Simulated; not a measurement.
**Redistribution: C2H4Cl2Si + C2H8Si2 → C2H7ClSi2 + C2H5ClSi**

Gas-phase species: C2H4Cl2Si `C=C[SiH](Cl)Cl`, singlet; C2H8Si2 `C=C[SiH2][SiH3]`, singlet; C2H7ClSi2 `C=C[SiH]([SiH3])Cl`, singlet; C2H5ClSi `C=C[SiH2]Cl`, singlet. The partners trade Cl for SiH3; both sit on Si, so the bond types are kept.

Shapes, held fixed at every level: PBE0-D4/def2-TZVP. Flexible molecules stand in one conformer, not always the lowest. Programs: an electronic-structure code. The zero-point and thermal change to 298 K, harmonic and unscaled (PBE0-D4/def2-TZVP), is +0.8 kJ/mol.

```csv
level,kind,ΔH(298 K) (kJ/mol),less CCSD(T)/CBS estimate
HF/def2-SVP,Hartree–Fock,+3.0,-1.7
B3LYP-D4/def2-TZVPP,global hybrid,+4.6,-0.1
r2SCAN0-D4/def2-TZVPP,global hybrid,+6.3,+1.6
B2PLYP/def2-TZVPP,double hybrid,+4.7,0.0
CCSD/def2-SVP,coupled cluster or CI,+8.1,+3.4
CCSD/def2-TZVPP,coupled cluster or CI,+4.9,+0.2
CCSD(T)/CBS estimate,coupled cluster or CI,+4.7,0.0
```

The highest level, CCSD(T)/CBS estimate, gives ΔH(298 K) = +4.7 kJ/mol; the levels span +3.0 to +8.1. The column of differences is taken from that level and isn't an error. No measured value is set beside it here. The CBS estimate extrapolates MP2 from def2-TZVPP and def2-QZVPP and adds CCSD(T) − MP2 in the triple-zeta set, cores frozen.

Timing: 28 timed runs behind this (inputs of 9 to 12 atoms) took 1.2 s to 2.8 min of wall time each (median 6.3 s), on 2 to 4 threads of AMD EPYC 9R45 or Intel Xeon Platinum 8581C (where recorded). Some hosts were shared, and the program was a development build.
